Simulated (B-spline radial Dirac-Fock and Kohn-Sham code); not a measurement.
# Energy-loss ionisation edge N2 (4p1/2) of Tm

System: neutral thulium, [Xe] 4f13 6s2. The computed values come from a B-spline atomic structure program: the first Born approximation with generalised oscillator strengths from a Dirac-Hartree-Slater potential (longitudinal and transverse terms; continuum final states only, so no white lines or fine structure). The edge is taken at 385.9 eV (tabulated value).

Generalised oscillator strength df/dE of the whole subshell in 10⁻³ per eV, against momentum transfer:

| q (1/a₀) | 30 eV above | 40 eV above | 80 eV above | 250 eV above |
| --- | --- | --- | --- | --- |
| 0.0400 | 0.612 | 0.608 | 0.600 | 0.557 |
| 0.0527 | 0.612 | 0.608 | 0.600 | 0.558 |
| 0.0695 | 0.612 | 0.608 | 0.600 | 0.558 |
| 0.0916 | 0.613 | 0.608 | 0.600 | 0.558 |
| 0.121 | 0.613 | 0.608 | 0.600 | 0.558 |
| 0.159 | 0.614 | 0.609 | 0.600 | 0.558 |
| 0.210 | 0.616 | 0.610 | 0.599 | 0.558 |
| 0.277 | 0.618 | 0.611 | 0.599 | 0.559 |
| 0.365 | 0.622 | 0.614 | 0.598 | 0.560 |
| 0.481 | 0.630 | 0.620 | 0.598 | 0.563 |
| 0.634 | 0.645 | 0.630 | 0.597 | 0.567 |
| 0.836 | 0.672 | 0.650 | 0.598 | 0.574 |
| 1.10 | 0.724 | 0.690 | 0.605 | 0.589 |
| 1.45 | 0.827 | 0.773 | 0.632 | 0.619 |
| 1.91 | 1.02 | 0.940 | 0.709 | 0.683 |
| 2.52 | 1.34 | 1.23 | 0.887 | 0.813 |
| 3.33 | 1.69 | 1.59 | 1.18 | 1.05 |
| 4.39 | 1.74 | 1.70 | 1.40 | 1.31 |
| 5.78 | 1.26 | 1.27 | 1.17 | 1.28 |
| 7.62 | 0.596 | 0.620 | 0.616 | 0.759 |
| 10.0 | 0.178 | 0.188 | 0.198 | 0.254 |
| 13.2 | 0.0274 | 0.0299 | 0.0337 | 0.0467 |
| 17.5 | 0.00290 | 0.00321 | 0.00376 | 0.00553 |
| 23.0 | 0.000783 | 0.000835 | 0.000946 | 0.00131 |
| 30.3 | 0.000193 | 0.000204 | 0.000232 | 0.000328 |
| 40.0 | 2.77e-05 | 2.85e-05 | 3.19e-05 | 4.54e-05 |

As q goes to zero the values tend to the optical oscillator strength. At 250 eV above the edge the largest value on this grid is at q = 4.39 per a₀; a free electron at rest would take up the loss of 636 eV at q = 6.84 per a₀, where the Bethe ridge forms once the loss is well above the edge energy.
